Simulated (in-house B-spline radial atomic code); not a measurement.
Ionisation energies with and without relativity, with size and susceptibility from the Dirac run. Dirac energy differences include first-order Breit, QED and recoil terms. NIST's values go from ground level to ground level; the uncertainty of those that are theory runs from under 0.1 % in few-electron ions to several per cent in heavy many-electron ones. Computed with an all-electron radial atomic-structure program (B-spline basis): non-relativistic Hartree-Fock and Dirac-Hartree-Fock, averages of the configuration (point nuclei without relativity, finite nuclei with it).

For ions that NIST doesn't list, the configuration is carried over from the isoelectronic series.

```json
{"ion": "Ti2+", "configuration": "[Ar] 3d2", "configuration after": "[Ar] 3d1", "ionisation non-relativistic (eV)": "25.67", "ionisation Dirac Breit and QED (eV)": "25.52", "tabulated value (eV)": "27.49171", "tabulated kind": "measured", "radius at density 0.001 (bohr)": "3.107", "diamagnetic susceptibility (10⁻⁶ cm³/mol)": "-13.074"}
{"ion": "Cr2+", "configuration": "[Ar] 3d4", "configuration after": "[Ar] 3d3", "ionisation non-relativistic (eV)": "28.94", "ionisation Dirac Breit and QED (eV)": "28.75", "tabulated value (eV)": "30.959", "tabulated kind": "measured", "radius at density 0.001 (bohr)": "3.058", "diamagnetic susceptibility (10⁻⁶ cm³/mol)": "-12.988"}
{"ion": "Nd2+", "configuration": "[Xe] 4f4", "configuration after": "[Xe] 4f3", "ionisation non-relativistic (eV)": "22.05", "ionisation Dirac Breit and QED (eV)": "18.68", "tabulated value (eV)": "22.09", "tabulated kind": "semi-empirical", "radius at density 0.001 (bohr)": "3.578", "diamagnetic susceptibility (10⁻⁶ cm³/mol)": "-33.099"}
{"ion": "Sm2+", "configuration": "[Xe] 4f6", "configuration after": "[Xe] 4f5", "ionisation non-relativistic (eV)": "23.34", "ionisation Dirac Breit and QED (eV)": "19.68", "tabulated value (eV)": "23.55", "tabulated kind": "semi-empirical", "radius at density 0.001 (bohr)": "3.498", "diamagnetic susceptibility (10⁻⁶ cm³/mol)": "-31.972"}
{"ion": "Eu2+", "configuration": "[Xe] 4f7", "configuration after": "[Xe] 4f6", "ionisation non-relativistic (eV)": "23.87", "ionisation Dirac Breit and QED (eV)": "20.05", "tabulated value (eV)": "24.84", "tabulated kind": "semi-empirical", "radius at density 0.001 (bohr)": "3.46", "diamagnetic susceptibility (10⁻⁶ cm³/mol)": "-31.426"}
{"ion": "Rn2+", "configuration": "[Xe] 4f14 5d10 6s2 6p4", "configuration after": "[Xe] 4f14 5d10 6s2 6p3", "ionisation non-relativistic (eV)": "?", "ionisation Dirac Breit and QED (eV)": "?", "tabulated value (eV)": "?", "tabulated kind": "semi-empirical", "radius at density 0.001 (bohr)": "?", "diamagnetic susceptibility (10⁻⁶ cm³/mol)": "?"}
{"ion": "Fr2+", "configuration": "[Xe] 4f14 5d10 6s2 6p5", "configuration after": "[Xe] 4f14 5d10 6s2 6p4", "ionisation non-relativistic (eV)": "30.42", "ionisation Dirac Breit and QED (eV)": "31.18", "tabulated value (eV)": "33.5", "tabulated kind": "semi-empirical", "radius at density 0.001 (bohr)": "3.988", "diamagnetic susceptibility (10⁻⁶ cm³/mol)": "-45.418"}
{"ion": "Bk2+", "configuration": "[Rn] 5f9", "configuration after": "[Rn] 5f8", "ionisation non-relativistic (eV)": "?", "ionisation Dirac Breit and QED (eV)": "?", "tabulated value (eV)": "?", "tabulated kind": "semi-empirical", "radius at density 0.001 (bohr)": "?", "diamagnetic susceptibility (10⁻⁶ cm³/mol)": "?"}
{"ion": "Es2+", "configuration": "[Rn] 5f11", "configuration after": "[Rn] 5f10", "ionisation non-relativistic (eV)": "?", "ionisation Dirac Breit and QED (eV)": "?", "tabulated value (eV)": "?", "tabulated kind": "semi-empirical", "radius at density 0.001 (bohr)": "?", "diamagnetic susceptibility (10⁻⁶ cm³/mol)": "?"}
{"ion": "Rg2+", "configuration": "[Rn] 5f14 6d7 7s2", "configuration after": "[Rn] 5f14 6d6 7s2", "ionisation non-relativistic (eV)": "38.44", "ionisation Dirac Breit and QED (eV)": "33.27", "tabulated value (eV)": "-", "tabulated kind": "-", "radius at density 0.001 (bohr)": "3.905", "diamagnetic susceptibility (10⁻⁶ cm³/mol)": "-50.187"}
{"ion": "Fl2+", "configuration": "[Rn] 5f14 6d10 7s2", "configuration after": "[Rn] 5f14 6d10 7s1", "ionisation non-relativistic (eV)": "23.68", "ionisation Dirac Breit and QED (eV)": "33.60", "tabulated value (eV)": "-", "tabulated kind": "-", "radius at density 0.001 (bohr)": "3.719", "diamagnetic susceptibility (10⁻⁶ cm³/mol)": "-49.193"}
```

**Question.** Fill in the row of Rn2+.

**Answer.** ionisation non-relativistic (eV): 28.43; ionisation Dirac Breit and QED (eV): 29.12; tabulated value (eV): 29.4; radius at density 0.001 (bohr): 4.033; diamagnetic susceptibility (10⁻⁶ cm³/mol): -44.591.

**Question.** Fill in the row of Bk2+.

**Answer.** ionisation non-relativistic (eV): 28.55; ionisation Dirac Breit and QED (eV): 20.97; tabulated value (eV): 21.6; radius at density 0.001 (bohr): 3.595; diamagnetic susceptibility (10⁻⁶ cm³/mol): -43.029.

**Question.** Fill in the row of Es2+.

**Answer.** ionisation non-relativistic (eV): 31.01; ionisation Dirac Breit and QED (eV): 22.60; tabulated value (eV): 22.7; radius at density 0.001 (bohr): 3.516; diamagnetic susceptibility (10⁻⁶ cm³/mol): -41.835.

Cost: 44 timed runs behind this took 0.05 to 2.4 s of wall time each (median 0.66 s), on one thread (processor not recorded).
